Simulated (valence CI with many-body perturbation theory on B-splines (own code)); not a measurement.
## E1 line list for Cm XIV

Level of theory: relativistic CI+MBPT: five valence electrons over a frozen Dirac-Fock core [Xe] 4f14 5d10, a basis of 7 s, 7 p, 7 d, 7 f, 4 g, 2 h functions for each j, with the one-electron correlation potential Σ1 (screened to all orders), the two-electron term Σ2, the three-electron term Σ3, Breit, model QED; selected single and double excitations, second order for the rest, scaled by the run's own slope (own B-spline code, finite nucleus).

No measured levels were compared; by estimate terms of the open shell hold to a few per cent of their energy, and close levels can change places; configurations with another count of f electrons can be misplaced by thousands of cm⁻¹. Among the levels kept, up to 1600 cm⁻¹ of a level comes from second order outside the variational space, and about a tenth of that is noise between levels of different J, which matters for small intervals.

Lines 1 to 50 of 484 in falling wavelength, among levels below 47.838 eV, chosen from the strongest by gf and those to the six lowest levels. Wavelengths and rates use the calculated energies, so an error of 2000 cm⁻¹ moves a line at 601.8 Å by 1.2 % and its rate by three times that or more. Electric multipoles are in the length gauge, E1 and E2 with the static RPA response of the core. Weak lines are less certain than strong ones. Lines between different terms over intervals too small for the method are left out, as are lines whose strength nearly cancels. Where a level lies close to another of its J and parity, the split of strength between their lines is uncertain. The highest levels of a list are the least certain.

Levels are named by their leading jj configuration (3d3/2^4 stands for four electrons in 3d with j = 3/2), which in mixed levels can hold well under half, so a name can repeat and another be missing. Letters in brackets count levels of one name in rising energy.

```tsv
λ vac (Å)	Upper	Lower	A (s⁻¹)	S (a.u.)
601.8	(5f5/2^2 5f7/2 6s 6p1/2) J=13/2 [a]	(5f5/2 5f7/2^2 6s^2) J=15/2	1.94e+07	2.92e-02
598.0	(5f5/2^2 5f7/2 6s 6p1/2) J=9/2 [a]	(5f5/2^2 5f7/2 6s^2) J=7/2 [a]	4.74e+07	5.00e-02
595.0	(5f5/2^2 5f7/2 6s 6p1/2) J=5/2 [c]	(5f5/2^2 5f7/2 6s^2) J=3/2 [b]	4.31e+07	2.69e-02
593.0	(5f5/2^3 6s 6p1/2) J=3/2 [a]	(5f5/2^3 6s^2) J=3/2	6.18e+07	2.54e-02
592.8	(5f5/2^3 6s 6p1/2) J=9/2	(5f5/2 6s^2 6p1/2 6p3/2) J=9/2	7.52e+07	7.73e-02
589.3	(5f5/2^2 5f7/2 6s 6p1/2) J=13/2 [b]	(5f5/2 5f7/2^2 6s^2) J=11/2 [a]	4.52e+07	6.39e-02
589.0	(5f5/2^2 5f7/2 6s 6p1/2) J=3/2 [a]	(5f7/2 6s^2 6p1/2 6p3/2) J=3/2	7.81e+07	3.15e-02
583.4	(5f5/2^2 5f7/2 6s 6p1/2) J=5/2 [a]	(5f5/2^2 5f7/2 6s^2) J=7/2 [a]	6.38e+07	3.75e-02
582.6	(5f5/2^2 5f7/2 6s 6p1/2) J=11/2 [a]	(5f5/2^2 5f7/2 6s^2) J=11/2 [a]	7.49e+07	8.77e-02
581.7	(5f5/2^2 5f7/2 6s 6p1/2) J=5/2 [a]	(5f5/2^2 5f7/2 6s^2) J=5/2 [a]	7.11e+07	4.15e-02
580.8	(5f5/2^3 6s 6p1/2) J=9/2	(5f5/2^3 6s^2) J=9/2	1.91e+08	1.85e-01
579.6	(5f5/2^2 5f7/2 6s 6p1/2) J=13/2 [b]	(5f5/2^2 5f7/2 6s^2) J=13/2	3.84e+07	5.17e-02
578.9	(5f5/2^2 5f7/2 6s 6p1/2) J=7/2 [c]	(5f5/2 5f7/2^2 6s^2) J=9/2 [b]	4.74e+07	3.63e-02
577.8	(5f7/2 6s 6p1/2^2 6p3/2) J=7/2	(5f5/2^2 5f7/2 6s^2) J=5/2 [b]	5.71e+07	4.35e-02
576.5	(5f5/2^2 5f7/2 6s 6p1/2) J=13/2 [c]	(5f5/2^2 5f7/2 6s^2) J=15/2	3.51e+07	4.65e-02
574.6	(5f5/2^3 6s 6p1/2) J=5/2 [a]	(5f5/2^3 6s^2) J=5/2	5.20e+07	2.92e-02
574.0	(5f5/2^3 6s 6p1/2) J=11/2	(5f5/2^2 5f7/2 6s^2) J=9/2	2.37e+08	2.66e-01
573.7	(5f5/2^3 6s 6p1/2) J=5/2 [b]	(5f7/2 6s^2 6p1/2 6p3/2) J=3/2	6.21e+07	3.47e-02
573.4	(5f5/2 5f7/2^2 6s 6p1/2) J=9/2	(5f5/2 5f7/2^2 6s^2) J=9/2 [a]	3.32e+07	3.09e-02
573.3	(5f5/2^2 5f7/2 6s 6p1/2) J=11/2 [b]	(5f5/2^2 5f7/2 6s^2) J=13/2	2.61e+07	2.92e-02
572.3	(5f5/2^2 5f7/2 6s 6p1/2) J=7/2 [a]	(5f5/2^2 5f7/2 6s^2) J=5/2 [a]	1.40e+08	1.04e-01
571.0	(5f5/2^2 5f7/2 6s 6p1/2) J=13/2 [a]	(5f7/2 6s^2 6p1/2 6p3/2) J=11/2	1.98e+07	2.55e-02
570.5	(5f5/2 5f7/2^2 6s 6p1/2) J=15/2 [b]	(5f5/2^2 5f7/2 6s^2) J=15/2	4.17e+07	6.11e-02
570.1	(5f5/2^2 5f7/2 6s 6p1/2) J=11/2 [c]	(5f5/2 5f7/2^2 6s^2) J=9/2 [b]	5.16e+07	5.66e-02
568.0	(5f5/2^3 6s 6p1/2) J=5/2 [a]	(5f5/2^3 6s^2) J=3/2	8.37e+07	4.54e-02
567.5	(5f5/2^2 5f7/2 6s 6p1/2) J=5/2 [c]	(5f5/2 5f7/2^2 6s^2) J=3/2 [a]	4.38e+07	2.37e-02
564.8	(5f5/2^2 5f7/2 6s 6p1/2) J=11/2 [c]	(5f5/2 5f7/2^2 6s^2) J=11/2 [a]	3.86e+07	4.12e-02
564.8	(5f5/2^3 6s 6p1/2) J=11/2	(5f5/2 5f7/2^2 6s^2) J=13/2 [a]	1.15e+08	1.23e-01
563.1	(5f5/2^2 5f7/2 6s 6p1/2) J=3/2 [c]	(5f5/2^2 5f7/2 6s^2) J=5/2 [b]	8.94e+07	3.15e-02
563.1	(5f5/2 5f7/2^2 6s 6p1/2) J=11/2	(5f5/2 5f7/2^2 6s^2) J=9/2 [b]	6.03e+07	6.37e-02
562.4	(5f5/2^2 6s 6p1/2^2) J=5/2	(5f5/2 5f7/2 6s^2 6p1/2) J=3/2 [a]	7.72e+07	4.07e-02
562.1	(5f5/2^2 5f7/2 6s 6p1/2) J=3/2 [a]	(5f5/2^2 5f7/2 6s^2) J=3/2 [a]	8.24e+07	2.89e-02
560.5	(5f5/2 5f7/2^2 6s 6p1/2) J=9/2	(5f5/2^2 5f7/2 6s^2) J=7/2 [b]	4.94e+07	4.29e-02
560.3	(5f5/2^2 5f7/2 6s 6p1/2) J=13/2 [c]	(5f5/2^2 5f7/2 6s^2) J=13/2	1.04e+08	1.26e-01
559.9	(5f5/2^2 5f7/2 6s 6p1/2) J=5/2 [a]	(5f5/2^3 6s^2) J=3/2	1.13e+08	5.90e-02
559.6	(5f5/2^2 5f7/2 6s 6p1/2) J=7/2 [d]	(5f5/2^2 5f7/2 6s^2) J=5/2 [b]	7.33e+07	5.07e-02
559.5	(5f5/2^2 5f7/2 6s 6p1/2) J=15/2	(5f5/2^2 5f7/2 6s^2) J=15/2	5.12e+07	7.08e-02
558.8	(5f5/2^2 5f7/2 6s 6p1/2) J=7/2 [a]	(5f5/2^2 5f7/2 6s^2) J=9/2	6.93e+07	4.77e-02
557.9	(5f5/2 5f7/2^2 6s 6p1/2) J=11/2	(5f5/2 5f7/2^2 6s^2) J=11/2 [a]	3.09e+07	3.18e-02
557.4	(5f5/2^2 5f7/2 6s 6p1/2) J=7/2 [a]	(5f5/2^3 6s^2) J=5/2	4.83e+07	3.30e-02
556.3	(5f5/2^2 5f7/2 6s 6p1/2) J=11/2 [a]	(5f5/2 6s^2 6p1/2 6p3/2) J=9/2	1.32e+08	1.35e-01
555.7	(5f5/2^2 5f7/2 6s 6p1/2) J=11/2 [c]	(5f5/2 5f7/2^2 6s^2) J=9/2 [a]	1.55e+08	1.57e-01
552.6	(5f5/2^2 5f7/2 6s 6p1/2) J=5/2 [d]	(5f5/2 5f7/2^2 6s^2) J=3/2 [a]	1.14e+08	5.69e-02
551.6	(5f5/2^2 5f7/2 6s 6p1/2) J=7/2 [c]	(5f5/2^2 5f7/2 6s^2) J=7/2 [b]	1.80e+08	1.19e-01
551.1	(5f5/2^2 5f7/2 6s 6p1/2) J=13/2 [b]	(5f5/2 5f7/2^2 6s^2) J=15/2	6.93e+07	8.02e-02
550.7	(5f5/2^2 5f7/2 6s 6p1/2) J=9/2 [c]	(5f5/2^2 5f7/2 6s^2) J=7/2 [b]	2.09e+08	1.72e-01
550.5	(5f5/2^2 5f7/2 6s 6p1/2) J=5/2 [b]	(5f5/2^2 5f7/2 6s^2) J=7/2 [b]	5.70e+07	2.82e-02
550.0	(5f5/2^2 6s 6p1/2^2) J=9/2	(5f5/2 5f7/2 6s^2 6p1/2) J=9/2 [b]	4.66e+07	3.82e-02
549.8	(5f5/2^2 5f7/2 6s 6p1/2) J=7/2 [b]	(5f5/2^3 6s^2) J=5/2	2.64e+08	1.73e-01
549.7	(5f5/2^2 5f7/2 6s 6p1/2) J=5/2 [c]	(5f7/2 6s^2 6p1/2 6p3/2) J=3/2	1.32e+08	6.50e-02
```

Run time: the calculation behind this took 20 min of wall time on one thread of Intel Xeon at 2.3 GHz. The host was shared with other jobs, which can slow a run.
